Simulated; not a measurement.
Charge is removed step by step from the 6p (averaged over the sub-levels emptied) level of neutral americium, starting from [Rn] 5f7 7s2. All-electron calculation, Dirac Kohn-Sham, BLYP, spin-unpolarised, spherical densities, finite nucleus; open shells are shared between the two j in proportion to 2j + 1; Fermi nuclear charge, rms radius 5.9048 fm. Program: a radial shooting solver on a logarithmic mesh with Libxc functionals.

\begin{tabular}{lrrr}
removed (e) & E - E(0) (eV) & eigenvalue (eV) & E minus straight line (eV) \\ \hline
0 & 0.000 & -23.722 & 0.000 \\
0.25 & 6.206 & -25.951 & -0.887 \\
0.5 & 12.986 & -28.305 & -1.201 \\
0.75 & 20.367 & -30.760 & -0.913 \\
1 & 28.373 & -33.300 & 0.000 \\
\end{tabular}

Removing the whole electron costs 28.373 eV by Delta-SCF, against 23.722 eV from minus the eigenvalue at the starting occupation. Slater's transition state (half an electron removed) gives 28.305 eV. Integrating minus the eigenvalue over the occupation (Janak's theorem) gives 28.373 eV. The mean slope of the eigenvalue, de/dn, is 9.58 eV per electron.

Timing: 5 timed runs behind this took 0.19 to 0.2 s of wall time each (median 0.19 s), on one thread (processor not recorded).
